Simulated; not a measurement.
Program: an electronic-structure code.

A structure relaxed at PBE0-D4/def2-TZVP, charge 0, multiplicity 1:

Cartesian coordinates in Å:
```
Si -1.1673 -0.0236 -1.3385
C -0.1437 0.6819 0.1074
O 1.2719 0.4821 -0.0995
Si 1.2847 -0.4374 1.2889
O -0.3419 -0.0813 1.3178
H -0.8485 0.7289 -2.5788
H -2.6135 0.1128 -1.0287
H -0.8018 -1.4540 -1.4910
H -0.3381 1.7432 0.3080
H 2.0786 0.1168 2.4133
H 1.6196 -1.8693 1.1011
```

Problem. Give its formula and SMILES.

Solution. CH6O2Si2, `[SiH3]C1O[SiH2]O1`.

Problem. Point group (tolerance 0.08 Å, 0.16 Å for H)?

Solution. Cs.

Problem. Summarise the bond lengths by kind.

Solution. 1 × C–Si 1.907 Å; 5 × H–Si 1.483 to 1.485 Å; 2 × C–O 1.445 Å; 1 × C–H 1.097 Å; 2 × O–Si 1.665 Å.

Wall-clock time of a run on this molecule (11 atoms): PBE0-D4/def2-TZVP relaxation, 22 s. It ran on 4 threads of Arm Neoverse V2. The host was shared with other jobs. The program was a development build.
